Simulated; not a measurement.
Results of a calculation; reference values are marked as such.
Species: Lr2+. Configuration: [Rn] 5f14 6d1 (not the ground configuration).

Level of theory: Dirac Kohn-Sham, PBE, spin-unpolarised, spherical densities, finite nucleus; open shells fill j = l - 1/2 first; Fermi nuclear charge, rms radius 5.95 fm (estimated from 0.836 A^(1/3) + 0.57 fm) (a radial shooting solver on a logarithmic mesh with Libxc functionals).

Energy parts (eV):
part                       energy
total                 -1026568.41
kinetic                1351019.19
electron-nucleus      -2736293.86
Hartree                 374872.04
exchange-correlation    -16165.78

Orbitals (lengths in bohr, moments of r in powers of bohr; r(90%) holds 90 % of the orbital's charge):
\begin{tabular}{lrrr}
orbital & occ. & eigenvalue (eV) & r(90%) \\ \hline
1s1/2 & 2 & -153265.9 & 0.0215 \\
2s1/2 & 2 & -29952.76 & 0.0752 \\
2p1/2 & 2 & -29055.26 & 0.0643 \\
2p3/2 & 4 & -22225.17 & 0.0801 \\
3s1/2 & 2 & -7832.267 & 0.183 \\
3p1/2 & 2 & -7407.819 & 0.175 \\
3p3/2 & 4 & -5788.421 & 0.204 \\
3d3/2 & 4 & -5121.935 & 0.181 \\
3d5/2 & 6 & -4818.414 & 0.189 \\
4s1/2 & 2 & -2130.781 & 0.381 \\
4p1/2 & 2 & -1930.102 & 0.380 \\
4p3/2 & 4 & -1484.710 & 0.435 \\
4d3/2 & 4 & -1169.163 & 0.435 \\
4d5/2 & 6 & -1091.554 & 0.451 \\
4f5/2 & 6 & -675.7964 & 0.440 \\
4f7/2 & 8 & -653.8615 & 0.447 \\
5s1/2 & 2 & -509.0565 & 0.755 \\
5p1/2 & 2 & -424.2971 & 0.781 \\
5p3/2 & 4 & -306.0349 & 0.899 \\
5d3/2 & 4 & -182.2092 & 0.996 \\
5d5/2 & 6 & -164.8976 & 1.04 \\
5f5/2 & 6 & -27.6076 & 1.55 \\
5f7/2 & 8 & -24.9529 & 1.61 \\
6s1/2 & 2 & -84.7396 & 1.68 \\
6p1/2 & 2 & -58.8927 & 1.88 \\
6p3/2 & 4 & -40.4863 & 2.30 \\
6d3/2 & 1 & -14.9926 & 3.70 \\
6d5/2 & 0 & -14.0048 & 3.93 \\
\end{tabular}

The highest occupied level is 6d3/2 at -14.993 eV. The density falls to 0.001 e/bohr^3 at r = 3.71 bohr.

The run behind this took 0.26 s on one thread (processor not recorded).
